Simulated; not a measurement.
Values are calculated unless marked as measured or tabulated.
Task: The francium ion Fr3+, configuration [Hg] 6p4. Code: a radial shooting solver on a logarithmic mesh with Libxc functionals. Model: Dirac Kohn-Sham, LDA (Slater exchange, VWN5 correlation), spin-unpolarised, spherical densities, finite nucleus; open shells fill j = l - 1/2 first; Fermi nuclear charge, rms radius 5.6951 fm.

Spin-orbit splittings of the eigenvalues, e(l+1/2) - e(l-1/2), with zeta = 2 splitting/(2l+1) and mean radii in bohr:

| shell | occ. | splitting (eV) | zeta (eV) | <r> j=l-1/2 | <r> j=l+1/2 |
|---|---|---|---|---|---|
| 2p | 6 | 2906 | 1937 | 0.05013 | 0.05968 |
| 3p | 6 | 659.2 | 439.5 | 0.1507 | 0.1680 |
| 3d | 10 | 137.5 | 55.00 | 0.1453 | 0.1505 |
| 4p | 6 | ? | ? | 0.3496 | 0.3853 |
| 4d | 10 | 31.09 | 12.44 | 0.3852 | 0.3962 |
| 4f | 14 | 7.626 | 2.179 | 0.3944 | 0.4001 |
| 5p | 6 | 36.11 | 24.07 | 0.7882 | 0.8712 |
| 5d | 10 | 5.028 | 2.011 | 1.013 | 1.045 |
| 6p | 4 | 5.540 | 3.693 | 1.927 | 2.139 |

Estimate the 4p splitting.

Result: 167.0 eV (zeta = 111.4 eV).

Timing: the calculation behind this needed 0.16 s of wall time on one thread of Arm Neoverse V2. The host was shared with other jobs.
